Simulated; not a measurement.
Gas-phase electronic energies from the program, PBE0-D4/def2-TZVP geometries. CCSD(T)/CBS is the MP2 limit (def2-TZVPP, def2-QZVPP) plus CCSD(T) − MP2 in def2-TZVPP, frozen cores. DFT in def2-TZVPP. B3LYP here is the variant with VWN-RPA as its local correlation; programs differ in this. For Br outer-core shells are correlated without core-valence functions, which leaves a few kJ/mol of doubt a bond. Scalar relativity is left out up to krypton. One conformer a species, not always the lowest.

Consider the redistribution: `NCBBr` + `CCB(N)S` → `CCBCN` + `NB(S)Br`.

`NCBBr`:

Z-matrix (Å, degrees):
```
C
B 1 1.546
N 1 1.443 2 118.4
H 1 1.100 2 106.7 3 125.2
H 1 1.113 2 101.7 3 -127.0
Br 2 1.910 1 121.9 3 12.0
H 2 1.191 1 121.6 3 -171.2
H 3 1.011 1 111.5 2 -38.9
H 3 1.010 1 112.1 2 -160.8
```

`CCB(N)S`:

Cartesian coordinates in Å:
```
C 1.054 -1.235 0.280
C 0.806 0.245 0.015
B -0.703 0.669 -0.161
N -1.744 -0.258 -0.075
S -1.161 2.411 -0.489
H 2.118 -1.454 0.391
H 0.560 -1.566 1.198
H 0.682 -1.856 -0.540
H 1.355 0.559 -0.881
H 1.235 0.845 0.828
H -1.574 -1.232 0.102
H -2.716 -0.028 -0.182
H 0.087 2.900 -0.486
```

`CCBCN`:

Z-matrix (Å, degrees):
```
C
C 1 1.523
H 1 1.093 2 112.0
H 1 1.093 2 111.4 3 -120.2
H 1 1.093 2 111.4 3 120.2
B 2 1.560 1 118.8 3 180.0
H 2 1.100 1 110.7 3 55.3
H 2 1.102 1 110.5 3 -57.5
C 6 1.555 2 123.2 1 -0.7
H 6 1.205 2 117.7 1 -178.0
N 9 1.452 6 116.1 2 169.4
H 9 1.114 6 102.9 2 -64.9
H 9 1.099 6 109.4 2 44.5
H 11 1.011 9 111.0 6 41.7
H 11 1.011 9 112.2 6 162.4
```

`NB(S)Br`:

Z-matrix (Å, degrees):
```
N
B 1 1.389
H 1 1.005 2 122.2
H 1 1.006 2 123.1 3 -180.0
S 2 1.813 1 120.6 3 -180.0
Br 2 1.938 1 118.4 3 0.0
H 5 1.340 2 96.3 1 -180.0
```

Is it downhill or uphill in electronic energy at CCSD(T)/CBS, and by how much? (An estimate is asked.)

Computed: Uphill: ΔE = +0.22 eV.

What do these levels give: ωB97X-V, ωB97M-V, PBE, r2SCAN, B3LYP, HF/def2-TZVPP, SCS-MP2/def2-TZVPP, CCSD(T)/def2-TZVPP, HF/def2-QZVPP, MP2/def2-QZVPP, HF/CBS(def2), CCSD/CBS(def2)? (Estimate.)

Computed: ωB97X-V 0.19, ωB97M-V 0.19, PBE 0.20, r2SCAN 0.20, B3LYP 0.18, HF/def2-TZVPP 0.16, SCS-MP2/def2-TZVPP 0.20, CCSD(T)/def2-TZVPP 0.23, HF/def2-QZVPP 0.16, MP2/def2-QZVPP 0.21, HF/CBS(def2) 0.16, CCSD/CBS(def2) 0.21 eV.

Largest T1 diagnostic among the species: 0.011.

In def2-TZVPP, CCSD(T) changes the Hartree–Fock value by +0.07 eV (the triples alone add +0.01 eV) and MP2 changes it by +0.06 eV.

Wall times of runs on species here (7 to 15 atoms): PBE0-D4/def2-TZVPP single point (4 runs), 2.3 to 4.2 s each on 2 to 4 threads; B97M-V/def2-TZVPP single point, 11 s on 4 threads; wB97M-V/def2-TZVPP single point (4 runs), 8.5 to 15 s each on 2 to 4 threads; MP2/def2-QZVPP single point (3 runs), 16 to 45 s each on 4 threads; PBE0-D4/def2-TZVP relaxation (4 runs), 22 to 43 s each on 2 to 4 threads; PBE0-D4/def2-TZVP vibrational analysis, 3.4 min on 4 threads. They ran on AMD EPYC 7R13 or Arm Neoverse V1. The hosts were shared, so the times are rough. The program was a development build.
